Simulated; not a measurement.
Values are calculated unless marked as measured or tabulated.
Isoelectronic series with 92 electrons, each ion in its NIST ground configuration. Level of theory: scalar-relativistic Kohn-Sham, BLYP, spin-polarised, spherical densities, point nucleus; open shells are filled with parallel spins first (spin-orbit coupling, left out, can overturn this in heavy ions) (a radial shooting solver on a logarithmic mesh with Libxc functionals). Total energies (hartree) and mean radii <r> (bohr) (* marks an orbital that is empty in some or all of the ions):

[
 {"ion": "U", "configuration": "[Rn] 5f3 6d1 7s2", "E (hartree)": "-27980.3808", "5f down*": "1.537", "5f up": "1.489", "6p down": "1.831", "6p up": "1.817", "6s down": "1.473"},
 {"ion": "Bk5+", "configuration": "[Rn] 5f6", "E (hartree)": "-32073.9362", "5f down*": "1.084", "5f up": "1.068", "6p down": "1.549", "6p up": "1.527", "6s down": "1.282"},
 {"ion": "No10+", "configuration": "[Rn] 5f6", "E (hartree)": "-36565.6407", "5f down*": "0.8507", "5f up": "0.8451", "6p down": "1.277", "6p up": "1.265", "6s down": "1.090"},
 {"ion": "Bh15+", "configuration": "[Rn] 5f6", "E (hartree)": "-41495.7965", "5f down*": "0.7205", "5f up": "0.7175", "6p down": "1.097", "6p up": "1.090", "6s down": "0.9457"}
]

5f down drops below 6p down between Bk5+ and No10+. 5f up drops below 6p up between Bk5+ and No10+.

Timing: 4 timed runs behind this took 0.37 to 0.39 s of wall time each, on one thread (processor not recorded).
